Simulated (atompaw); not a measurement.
## vanadium: PAW (atompaw) pseudisation with PBE, scalar-relativistic reference atom.

atompaw 4.2.0.5 input, output lines left out:

```
V 23
GGA-PBE scalarrelativistic loggrid 1500 logderivrange -7 5 301
4 4 3 0 0 0
4 1 0
3 2 3
0 0 0
c
c
v
v
c
v
v
v
2
1.55 1.45 1.15 1.15
n
n
y
0.4
n
custom rrkj gramschmidtortho sinc
3 1 troulliermartins
1.20
1.55
1.20
1.45
1.30
1.55
```

All-electron outer shells of the reference configuration (PBE, scalar-relativistic, ld1.x):

```tsv
shell	level (eV)	outermost node (bohr)	outermost maximum (bohr)
2s	-602.64	0.09	0.26
2p	-503.16	–	0.21
3s	-70.24	0.38	0.82
3p	-44.04	0.35	0.84
3d	-5.16	–	0.90
4s	-4.70	1.17	2.76
4p	-1.44	1.30	3.63
```

**Question.** Is a potential produced?

**Answer.** No. atompaw 4.2.0.5 stopped with "atompaw: The overlap operator has at least one negative eigenvalue!": the overlap operator built from these waves and projectors is not positive definite.

Cost: the atompaw run behind this lasted 4.1 s of wall time on one thread (processor not recorded).
